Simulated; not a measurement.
The gradient vanishes at this geometry of C2H6Ge, reached from a distorted start meant as vinylgermane.

```xyz
9

C      0.8472    -0.0256    -0.6063
C      0.4622    -0.3763     0.6868
Ge    -1.1669     0.5747    -0.6825
H      0.9543    -0.7909    -1.3665
H      1.4277     0.8743    -0.7742
H      0.6194     0.2972     1.5172
H     -1.9585    -0.6949    -0.2400
H      0.1419    -1.3818     0.9197
H     -1.3273     1.5234     0.5459
```
Charge 0, spin multiplicity 1.

Q: Is this stationary point a minimum or a saddle point for PBE0/def2-TZVP, restricted? Give the evidence from the Hessian.

A: Minimum, with no imaginary mode, but not vinylgermane: one H has moved from Ge to carbon, leaving GeH2 bound side-on to a C2H4 unit. Harmonic wavenumbers (cm⁻¹): 213, 234, 458, 579, 611, 667, 805, 842, 885, 952, 986, 1228 (the lowest ones). Another start of this set ends 53.4 kJ/mol lower at this level (the intended structure, SMILES C=[CH][GeH3]; Cs).
